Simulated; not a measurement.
Input (RPA@PBE/def2-TZVPP):

Input:
```yaml
crystal:
  periodic: [false, false, false]
  atoms:
    - {symbol: Sn, position_ang: [-0.02039849, -0.03269684, 1.26127392]}
    - {symbol: I, position_ang: [1.12139866, -1.94936602, -0.62789437]}
    - {symbol: I, position_ang: [-1.10215480, 1.98021209, -0.56198669]}
basis:
  gaussian:
    orbitals: def2-TZVPP
hamiltonian:
  xc: pbe
total_charge: -1
magnetization: {spin_polarized: true, initial_magnetization: 1}
correlation: {method: rpa, electrons: outside_noble_gas}
```

Output:

```
WARN dft: RAYON_NUM_THREADS=1 ignored (pool sized by the plan → 1); use --threads N
Functional definition: PBE
integrals: 0.24 GiB planned
1442 factors; integrals over basis functions are off by at most 3.1e-4 eV
mean field: 0.57 GiB planned
mean field evaluation 1: about -22037.5116 eV, gradient 1.2e1 eV
mean field evaluation 2: about -22037.5083 eV, gradient 1.2e1 eV
mean field evaluation 4: about -22037.9220 eV, gradient 2.8e0 eV
mean field evaluation 8: about -22037.9609 eV, gradient 8.6e-2 eV
mean field evaluation 16: about -22037.9609 eV, gradient 2.7e-5 eV
mean field -22037.96093305 eV, -809.8801264232 hartree, gradient 1.9e-6 eV, S^2 0.752938; 0 other end points of the search recorded, 0 dependent functions left out
27 core orbitals not correlated
reference -21954.71989547 eV, -806.8210747150 hartree; 10, 9 occupied and 113, 114 virtual orbitals, 1442 factors
Total energy: -21971.37050984 eV, -807.4329735067 hartree
```
